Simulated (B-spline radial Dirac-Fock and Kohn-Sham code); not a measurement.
What relativity does to the binding energies of Pu⁸¹⁺

System: the Pu⁸¹⁺ ion, 1s2 2s2 2p6 3s2 3p1.

Both columns are ΔSCF binding energies of the configuration average from a radial B-spline solver: non-relativistic Hartree-Fock with a point nucleus, and Dirac-Fock with a finite nucleus and the Coulomb interaction alone, averaged over the two j levels with weights 2j+1.

```csv
shell,Hartree-Fock (eV),Dirac-Fock (eV),shift (eV),shift (%)
1s,113459.0,130760.7,+17301.70,+15.25
2s,25888.3,30963.2,+5074.82,+19.60
2p,25365.3,27294.3,+1929.01,+7.60
3s,10914.1,12521.3,+1607.18,+14.73
3p,10754.5,11493.7,+739.22,+6.87
```

Relativity binds 1s, 2s, 2p, 3s, 3p more strongly, among those listed most of all 2s in relative terms.

Values without a named source are computed, but for edge energies of neutral atoms, which are taken from tables.
